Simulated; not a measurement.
Ionisation ladder of palladium, from Pd XXIII to Pd XLIV. Each ion is in the ground configuration listed by NIST, and IE = E(next ion) - E(this ion). Method: non-relativistic Kohn-Sham, PBE, spin-polarised, spherical densities, point nucleus; open shells are filled with parallel spins first (spin-orbit coupling, left out, can overturn this in heavy ions); relativity is left out, which matters for an element this heavy; computed with a radial shooting solver on a logarithmic mesh with Libxc functionals.

species     configuration  E (hartree)  IE, Delta-SCF (eV)  <r> HOMO (bohr)  IE, NIST (eV)       kind  error (eV)
Pd XXIII         [Ar] 3d6  -4679.06559              1067.1            0.327           1065     theory        +2.1
Pd XXIV          [Ar] 3d5  -4639.85173              1152.6            0.320           1145     theory        +7.6
Pd XXV           [Ar] 3d4  -4597.49508              1221.9            0.316           1218     theory        +3.9
Pd XXVI          [Ar] 3d3  -4552.59110              1292.4            0.312           1290     theory        +2.4
Pd XXVII         [Ar] 3d2  -4505.09520              1364.1            0.307           1366     theory        -1.9
Pd XXVIII        [Ar] 3d1  -4454.96654              1436.7            0.303           1438     theory        -1.3
Pd XXIX              [Ar]  -4402.16936              1640.3            0.340           1644  semi-emp.        -3.7
Pd XXX       [Ne] 3s2 3p5  -4341.89027              1704.8            0.337           1706  semi-emp.        -1.4
Pd XXXI      [Ne] 3s2 3p4  -4279.24092              1768.6            0.334           1781  semi-emp.       -12.7
Pd XXXII     [Ne] 3s2 3p3  -4214.24737              1853.7            0.331           1869  semi-emp.       -15.3
Pd XXXIII    [Ne] 3s2 3p2  -4146.12410              1920.8            0.328           1962  semi-emp.       -41.2
Pd XXXIV     [Ne] 3s2 3p1  -4075.53583              1987.1            0.326           2016  semi-emp.       -28.9
Pd XXXV          [Ne] 3s2  -4002.51243              2123.6            0.339           2181  semi-emp.       -57.4
Pd XXXVI         [Ne] 3s1  -3924.47169              2194.9            0.337         2248.9  semi-emp.       -54.0
Pd XXXVII            [Ne]  -3843.81066              5267.5            0.120           5284  semi-emp.       -16.5
Pd XXXVIII   [He] 2s2 2p5  -3650.23227              5451.5            0.119           5475  semi-emp.       -23.5
Pd XXXIX     [He] 2s2 2p4  -3449.89218              5633.1            0.118           5683  semi-emp.       -49.9
Pd XL        [He] 2s2 2p3  -3242.87964              5881.6            0.116           5880  semi-emp.        +1.6
Pd XLI       [He] 2s2 2p2  -3026.73555              6074.1            0.115           6242  semi-emp.      -167.9
Pd XLII      [He] 2s2 2p1  -2803.51625              6263.9            0.115           6469  semi-emp.      -205.1
Pd XLIII         [He] 2s2  -2573.32332              6528.5            0.135           6759  semi-emp.      -230.5
Pd XLIV          [He] 2s1  -2333.40632              6710.0            0.134         6943.1     theory      -233.1

Reference values: NIST Atomic Spectra Database (exp. = measured, semi-emp. = semi-empirical, theory = theoretical value adopted there). Errors are taken from the NIST values before rounding. The ionisation energy per charge of the ion left behind rises most, in proportion, at Pd XXXVII ([Ne]), from 60.969 to 142.37 eV. Against the entries that are not theoretical the mean signed error is -1.4 % and the largest -3.4 %. Relativity is left out here, which matters for elements this heavy. Open shells are spherical and high-spin; term and fine-structure splittings are not resolved.

Time and hardware: 23 timed runs behind this took 0.05 to 0.13 s of wall time each (median 0.09 s), on one thread (processor not recorded).
